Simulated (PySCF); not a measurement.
Cost of excited-state runs on `Cc1cpc(C=O)pc1`, C6H6OP2

Geometry:
| atom | x (Å) | y (Å) | z (Å) |
| --- | --- | --- | --- |
| C1 | -2.544 | 0.574 | -0.003 |
| C2 | -1.083 | 0.226 | 0.008 |
| C3 | -0.407 | 0.241 | -1.204 |
| P4 | 1.256 | -0.080 | -1.561 |
| C5 | 1.910 | -0.439 | 0.027 |
| C6 | 3.330 | -0.743 | -0.024 |
| O7 | 3.969 | -0.731 | -1.050 |
| P8 | 1.144 | -0.474 | 1.595 |
| C9 | -0.496 | -0.063 | 1.232 |
| H10 | -2.660 | 1.655 | 0.082 |
| H11 | -3.066 | 0.114 | 0.833 |
| H12 | -3.015 | 0.259 | -0.931 |
| H13 | -0.999 | 0.491 | -2.078 |
| H14 | 3.801 | -0.990 | 0.948 |
| H15 | -1.144 | -0.032 | 2.102 |

PySCF with density fitting, on 1 thread of an Arm Neoverse V1, shared host. Command: `OMP_NUM_THREADS=1 python excited_run.py task.json out`

How long does each of these runs take, and how much memory?
- magnetisability and related constants, HCTH407/def2-SVP; IEF-PCM methanol; level shift 0.1 Eh
- magnetisability and related constants, KT3/pcSseg-1; writes grids


```
                                  run             level  basis functions  wall time  peak memory (GiB)
magnetisability and related constants  HCTH407/def2-SVP              164       28 s               0.72
magnetisability and related constants      KT3/pcSseg-1              197       65 s               0.71
```
Times from a shared host are rough.
